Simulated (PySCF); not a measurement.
Start geometry of `Clc1cccnc1` (3-chloropyridine) from GFN2-xTB (Å):
```
atom  x, y, z in Å
Cl1    2.787    0.933   -0.093
C2     1.180    0.304   -0.041
C3     0.090    1.162   -0.013
C4    -1.178    0.605    0.029
C5    -1.292   -0.778    0.042
N6    -0.249   -1.590    0.016
C7     0.961   -1.069   -0.025
H8     0.234    2.232   -0.023
H9    -2.055    1.232    0.051
H10   -2.258   -1.261    0.077
H11    1.785   -1.768   -0.046
```

What comes out of this run: PBE0-D3(BJ)/def2-SVP geometry optimisation, gas phase in PySCF 2.14.0?

```
atom  x, y, z in Å
Cl1    2.881    0.929   -0.106
C2     1.270    0.309   -0.051
C3     0.179    1.174   -0.023
C4    -1.093    0.612    0.021
C5    -1.211   -0.778    0.035
N6    -0.165   -1.598    0.009
C7     1.052   -1.071   -0.033
H8     0.332    2.255   -0.036
H9    -1.982    1.246    0.044
H10   -2.201   -1.247    0.069
H11    1.907   -1.756   -0.055
```

The energy falls by 0.027 eV over 3 energy and gradient evaluations, the largest force component goes from 0.0105 to 4.4e-04 Eh/bohr, and the atoms move by 0.018 Å rms after alignment. Among the bonds, C4–H9, C5–H10 and C7–H11 change most and about equally (+0.013 to +0.014 Å). Bonds longer at the end by more than 0.005 Å: 9 of 11; shorter: 0. Rotational constants go from 5938, 1613, 1269 to 5868, 1605, 1260 MHz. The orientation of the end geometry is arbitrary; only internal coordinates are fixed.

The run used 122 basis functions and 25 SCF cycles in all.

PBE0-D3(BJ)/def2-SVP frequencies: not computed here.

The PBE0-D3(BJ)/def2-SVP geometry optimisation behind this (11 atoms in its input) needed 31 s on one thread of Intel Xeon Platinum 8259CL, with a peak memory of 0.63 GiB. The host was shared, so the time is rough.
